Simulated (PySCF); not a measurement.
Telling isomers of C7H7FN2 apart by NMR

All values are calculated (PySCF): shielding tensors at PBE0/pcSseg-1 (GIAO), geometry: GFN2-xTB. Single conformer, in vacuum, non-relativistic, one averaged value for each set of equivalent atoms.

Chemical shifts δ = σref − σ; TMS for 1H (31.72 ppm), 13C (186.93 ppm), all at this level. Splittings of carbon signals by F and P are missing where no couplings were computed. Where no couplings were computed, multiplicities follow the n + 1 count of equivalent neighbours, and m marks all less simple cases (inequivalent or close neighbours, rings, F or P nearby). Shifts are as computed. Against solution values, carbons near 30 ppm lie about +3 ppm off and those near 130 ppm about +5 ppm. Of 1211 compounds with measured shifts, 218 miss one by over three times the rms of a fit or turn the order of signals round; such compounds aren't used in these exercises. OH and NH positions are gas-phase values without hydrogen bonding to other molecules.

(1) Tabulate the signals of `C#Cc1c(C)nn(C)c1F`, `C=Cc1cnnc(C)c1F`, `C#Cc1cc(F)nn1CC`, `[H]/N=C/[C@@H](F)c1cccnc1`, `Fc1cnnc(C2CC2)c1` and their relative energies.

(2) What is the quickest way to tell C#Cc1c(C)nn(C)c1F from C#Cc1cc(F)nn1CC?

(3) What is the quickest way to tell C=Cc1cnnc(C)c1F from C#Cc1cc(F)nn1CC?

(4) What is the quickest way to tell [H]/N=C/[C@@H](F)c1cccnc1 from Fc1cnnc(C2CC2)c1?

Answers

(1) 
| SMILES | carbon types | δC | δH | E rel. (kcal/mol) |
| --- | --- | --- | --- | --- |
| C#Cc1c(C)nn(C)c1F | 4×C 1×CH 2×CH3 | 166.3, 153.7, 91.6, 89.2, 77.1, 36.1, 16.2 | 3.84 (s, 3H), 2.87 (s, 1H), 2.42 (s, 3H) | 35.2 |
| C=Cc1cnnc(C)c1F | 3×C 2×CH 1×CH2 1×CH3 | 167.4, 155.1, 149.2, 133.3, 127.7, 125.0, 20.1 | 9.55 (m, 1H), 7.35 (m, 1H), 6.54 (m, 1H), 6.03 (m, 1H), 2.98 (s, 3H) | 18.0 |
| C#Cc1cc(F)nn1CC | 3×C 2×CH 1×CH2 1×CH3 | 171.6, 126.8, 104.0, 95.5, 77.2, 48.2, 18.9 | 6.21 (m, 1H), 4.28 (q, 2H), 3.25 (s, 1H), 1.39 (t, 3H) | 35.3 |
| [H]/N=C/[C@@H](F)c1cccnc1 | 1×C 6×CH | 180.7, 154.9, 154.7, 138.0, 135.9, 127.6, 97.5 | 11.26 (br s, 1H), 9.30 (m, 1H), 8.95 (d, 1H), 8.54 (m, 1H), 8.14 (m, 1H), 7.50 (m, 1H), 6.25 (m, 1H) | 0.0 |
| Fc1cnnc(C2CC2)c1 | 2×C 3×CH 2×CH2 | 172.2, 172.2, 143.3, 115.8, 19.9, 17.0 | 9.31 (m, 1H), 7.10 (m, 1H), 1.82 (m, 1H), 1.70 (m, 2H), 1.24 (m, 2H) | 22.7 |

Energies are electronic energies at PBE0/pcSseg-1 on these geometries, without zero-point or thermal terms, each for the one conformer computed, which needn't be the lowest.

(2) Both give the same number of carbon signals, but DEPT or the intensities differ. The first has a substituted aromatic carbon next to a ring nitrogen (C) at 153.7 ppm, the second an sp3 CH2 bonded to N at 48.2 ppm. Their most deshielded carbons lie at 166.3 and 171.6 ppm. In the proton spectra the most deshielded non-exchanging signals are 3.84 (s, 3H) and 6.21 (m, 1H).

(3) Both give the same number of carbon signals, with the same numbers of each carbon type, so the positions decide. The first has a terminal =CH2 carbon at 127.7 ppm, the second an sp3 CH2 bonded to N at 48.2 ppm. Their most deshielded carbons lie at 167.4 and 171.6 ppm. In the proton spectra the most deshielded non-exchanging signals are 9.55 (m, 1H) and 6.21 (m, 1H).

(4) Count the carbon signals: 7 against 6. The first has a C=N carbon (CH) at 180.7 ppm, the second a three-membered-ring carbon (CH) at 19.9 ppm. Their most deshielded carbons lie at 180.7 and 172.2 ppm.

Time and hardware: 5 timed runs behind this (PBE0/pcSseg-1 NMR shielding; inputs of 17 atoms) took 41 s to 2.2 min of wall time each (median 93 s), on one thread of Arm Neoverse V1 or Intel Xeon at 2.5 GHz (where recorded). Some hosts were shared with other jobs, which can slow a run.
